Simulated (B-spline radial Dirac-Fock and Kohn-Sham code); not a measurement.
These are calculated numbers from an atomic code on a B-spline grid; the model is Dirac-Fock (average of configuration) total-energy differences with a finite nucleus, the Breit interaction including its frequency dependence, and self-energy and vacuum-polarisation corrections. Correlation energy is missing from these numbers.

Q: An atom or ion in its tabulated ground configuration has these computed binding energies (the last is its least bound level). Which is it?

```
level  binding energy (eV)
   1s              66484.3
2p3/2              10711.2
3p1/2               3504.6
3p3/2               3244.7
3d3/2               2852.3
4p1/2               1445.9
   4d               1201.0
```

A: Hf³⁰⁺: Z = 72 with 42 electrons, [Kr] 4d6. The hydrogen-like estimate √(E/Ry) = 69.9 for the K level lies 2.1 below Z (screening lowers it, relativity raises it); the outermost level, at 1201.0 eV, fixes the charge.

Q: Identify the element and charge state from the binding energies below (tabulated ground configuration; the least bound level is included).

| level | binding energy (eV) |
| --- | --- |
| 1s | 142640.6 |
| 2s | 33438.1 |
| 2p1/2 | 32603.3 |
| 3s | 13221.5 |
| 3p | 11948.3 |

A: Cf⁸¹⁺: Z = 98 with 17 electrons, [Ne] 3s2 3p5. The hydrogen-like estimate √(E/Ry) = 102.4 for the K level lies 4.4 above Z (screening lowers it, relativity raises it); the outermost level, at 11948.3 eV, fixes the charge.

Q: An atom or ion in its tabulated ground configuration has these computed binding energies (the last is its least bound level). Which is it?

```
level  binding energy (eV)
    K             101602.8
   L1              19115.3
   L2              18376.6
   M5               3462.0
   N6                708.1
   N7                700.5
 O2,3                555.2
```

A: Fr²⁰⁺: Z = 87 with 67 electrons, [Kr] 4d10 4f14 5s2 5p5. The hydrogen-like estimate √(E/Ry) = 86.4 for the K level lies 0.6 below Z (screening lowers it, relativity raises it); the outermost level, at 555.2 eV, fixes the charge.

Q: An atom or ion in its tabulated ground configuration has these computed binding energies (the last is its least bound level). Which is it?

```
level  binding energy (eV)
    K              14966.6
   L1               2565.8
   L2               2369.6
   L3               2316.1
   M1                820.1
   M2                746.2
 M4,5                638.5
```

A: Kr¹⁷⁺: Z = 36 with 19 electrons, [Ar] 3d1. The hydrogen-like estimate √(E/Ry) = 33.2 for the K level lies 2.8 below Z; the outermost level, at 638.5 eV, fixes the charge.

Q: Identify the element and charge state from the binding energies below (tabulated ground configuration; the least bound level is included).

```
level  binding energy (eV)
2p1/2              22298.5
2p3/2              19927.4
   3s               9426.2
```

A: Bi⁷²⁺: Z = 83 with 11 electrons, [Ne] 3s1.
